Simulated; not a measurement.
Reactions of CH$_{6}$FGaSi$_{2}$ (`F[SiH]1[GaH][CH]1[SiH3]`).

Computed with an electronic-structure code on PBE0-D4/def2-TZVP structures; ΔE is electronic, products minus reactants. CCSD(T)/CBS is the MP2 limit (def2-TZVPP, def2-QZVPP) plus CCSD(T) − MP2 in def2-TZVPP, frozen cores. This one scheme is used for every species, atoms too. Functionals use def2-TZVPP. Open shells (•) are unrestricted, without spin–orbit coupling. Spin–orbit coupling would lower the free atoms: a little for C, F, Si; clearly for Ga. Elements past krypton have def2 core potentials. For Ga, Hf outer-core shells are correlated without core-valence functions, so the limit isn't a true one: a few kJ/mol of doubt a bond, and 10 to 20 or more in all where bonds break to atoms. Scalar relativity is left out up to krypton. One conformer a species, not always the lowest.

```tsv
reaction	CCSD(T)/CBS(def2) (eV)
`F[Si@H]1[GaH][C@@H]1[SiH3]` + `N=CS` → `[SiH3]/N=C\S` + `F[SiH]1[CH2][GaH]1`	?
`F[Si@H]1[GaH][C@@H]1[SiH3]` + `[OH][Al]([SH])[Cl]` → `[SiH3][O][Al]([SH])[Cl]` + `F[SiH]1[CH2][GaH]1`	-0.81
`F[Si@H]1[GaH][C@@H]1[SiH3]` + `C[O][Hf]([NH2])([OH])[OH]` → `C[O][Hf]([NH2])([OH])[O][SiH3]` + `F[SiH]1[CH2][GaH]1`	-0.93
`F[Si@H]1[GaH][C@@H]1[SiH3]` + `C=C(O)F` → `C=C(F)O[SiH3]` + `F[SiH]1[CH2][GaH]1`	-0.58
`F[Si@H]1[GaH][C@@H]1[SiH3]` + `OC(O)=S` → `OC(=S)O[SiH3]` + `F[SiH]1[CH2][GaH]1`	?
`F[Si@H]1[GaH][C@@H]1[SiH3]` + H₂ → `F[SiH]1[CH2][GaH]1` + SiH₄	0.09
`F[Si@H]1[GaH][C@@H]1[SiH3]` → `F[SiH]1[CH2][GaH]1` + `[SiH2]`	2.74
`F[Si@H]1[GaH][C@@H]1[SiH3]` → C• + F• + Ga• + 6 H• + 2 Si•	?
`F[Si@H]1[GaH][C@@H]1[SiH3]` + `[OH][GaH][F]` → `[F][GaH][O][SiH3]` + `F[SiH]1[CH2][GaH]1`	-0.78
```

Task: Fill in the missing values. (Estimate.)

Result: Computed: `F[Si@H]1[GaH][C@@H]1[SiH3]` + `N=CS` → `[SiH3]/N=C\S` + `F[SiH]1[CH2][GaH]1`: -0.09 eV; `F[Si@H]1[GaH][C@@H]1[SiH3]` + `OC(O)=S` → `OC(=S)O[SiH3]` + `F[SiH]1[CH2][GaH]1`: -0.69 eV; `F[Si@H]1[GaH][C@@H]1[SiH3]` → C• + F• + Ga• + 6 H• + 2 Si•: +36.18 eV.

Largest T1 diagnostic: 0.016, for `OC(O)=S`.

Wall-clock times of runs on species here (2 to 16 atoms): PBE0-D4/def2-TZVPP single point (17 runs), 0.05 to 5.5 s each on 2 to 4 threads, plus one NVIDIA H100 GPU for 2 of the runs; PBE0-D4/def2-TZVP vibrational analysis (14 runs), 0.15 s to 4.4 min each on 2 to 4 threads, plus one NVIDIA H100 GPU for 3 of the runs. They ran on various AMD EPYC, Arm Neoverse and Intel Xeon processors (where recorded). Some hosts and some GPUs were shared with other jobs. The program was a development build.
